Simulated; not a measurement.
Relaxing a trial structure of C2H2Al2B−

The starting geometry of this gas-phase singlet was optimised with GFN2-xTB.

| atom | x (Å) | y (Å) | z (Å) |
| --- | --- | --- | --- |
| C | 0.1344 | -0.8756 | 0.8965 |
| C | -0.1273 | 0.6390 | 0.2018 |
| Al | -0.8112 | 1.0191 | -1.5599 |
| Al | -1.6052 | -1.0055 | -0.0060 |
| B | 0.3223 | 0.5010 | 1.5842 |
| H | 0.6913 | 1.0212 | 2.5926 |
| H | 1.0623 | -1.4399 | 0.6052 |

Task: Predict what becomes of its bonds when it is optimised with B3LYP-D3(BJ)/def2-SVPD.

Result: A bond breaks, giving a structure given below by its coordinates. Contacts that open: Al3–Al4 (2.67 → 3.21 Å).

The energy falls by 0.30 eV over 17 steps:

```
step  E − E(last) (eV)
   1             0.297
   3             0.091
   5             0.053
   6             0.042
   8             0.019
  10             0.009
  12             0.003
  13             0.000
  15             0.000
  17             0.000
```

Final geometry (Å):

```
atom    x (Å)    y (Å)    z (Å)
   C   0.2135  -0.9587   0.9456
   C  -0.0498   0.2389  -0.0710
  Al  -0.7363   1.6320  -1.1248
  Al  -1.6302  -1.1753   0.1471
   B   0.2844   0.4796   1.3728
   H   0.5240   1.2937   2.2183
   H   1.0611  -1.6509   0.8264
```

Frequencies at the end are all real (lowest 45 cm⁻¹). Run with an electronic-structure code, 45 s on 2 threads of Arm Neoverse V1, on a shared host.
